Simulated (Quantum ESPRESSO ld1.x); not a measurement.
Results of a calculation; reference values are marked as such.
Isoelectronic series with 23 electrons, all held in the configuration [Ar] 3d5, which need not be the ground one along the series. Level of theory: non-relativistic Kohn-Sham, LDA (Slater exchange, VWN5 correlation), spin-polarised, spherical densities, point nucleus; open shells are filled with parallel spins first (ld1.x of Quantum ESPRESSO 7.5). Total energies (hartree) and orbital eigenvalues (eV) (* marks an orbital that is empty in some or all of the ions):

ion,E (hartree),4s down*,4s up*,3d down*,3d up,3p down
Co4+,-1376.0175,-43.3889,-45.4672,-62.7875,-68.8521,-120.754
Ge9+,-2042.6487,-140.124,-142.830,-226.155,-235.490,-311.250
Rb14+,-2845.8706,-281.443,-284.777,-469.074,-481.473,-580.668
Mo19+,-3785.4338,-466.170,-470.138,-789.251,-804.636,-926.977
Ag24+,-4861.2388,-693.896,-698.503,-1185.91,-1204.25,-1349.55
Te29+,-6073.2364,-964.432,-969.680,-1658.71,-1679.97,-1848.10
La34+,-7421.3994,-1277.68,-1283.57,-2207.46,-2231.63,-2422.49
Sm39+,-8905.7112,-1633.58,-1640.11,-2832.04,-2859.11,-3072.65
Ho44+,-10526.1613,-2032.09,-2039.26,-3532.38,-3562.35,-3798.52
Hf49+,-12282.7428,-2473.18,-2481.01,-4308.45,-4341.31,-4600.06
Ir54+,-14175.4507,-2956.86,-2965.32,-5160.21,-5195.96,-5477.27
Pb59+,-16204.2817,-3483.09,-3492.20,-6087.63,-6126.27,-6430.11
Fr64+,-18369.2332,-4051.87,-4061.63,-7090.71,-7132.23,-7458.58
Bk74+,-23107.4906,-5317.06,-5328.12,-9323.76,-9371.05,-9742.38
No79+,-25680.7939,-6013.47,-6025.17,-10553.7,-10603.9,-10997.7

Time and hardware: 15 timed runs behind this took 0.62 to 0.7 s of wall time each (median 0.65 s), on one thread (processor not recorded).
